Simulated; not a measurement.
The gradient vanishes at this geometry of WH3F3.

```xyz
7

W      0.0000     0.0000     0.2484
F      1.6995     0.0000     1.0030
F     -0.8497     1.4718     1.0030
F     -0.8497    -1.4718     1.0030
H      1.0098     0.0000    -1.0858
H     -0.5049     0.8745    -1.0858
H     -0.5049    -0.8745    -1.0858
```
Charge 0, spin multiplicity 1.

Problem. Minimum or saddle, according to PBE0/def2-TZVP with def2 ECPs, restricted?

Solution. Minimum. Harmonic wavenumbers (cm⁻¹): 172, 172, 225, 510, 667, 667 (the lowest ones). Another start of this set ends 17.78 kJ/mol lower at this level (six-coordinate with largest angles of 165° and 162°, trans F/H and F/F respectively; that end against this one: F–W 1.82/1.91 against 1.86 Å; H–W 1.67/1.70/1.72 against 1.67 Å; sorted bond angles differing by up to 57°; Cs). Spin–orbit coupling is left out, which matters for heavy atoms.
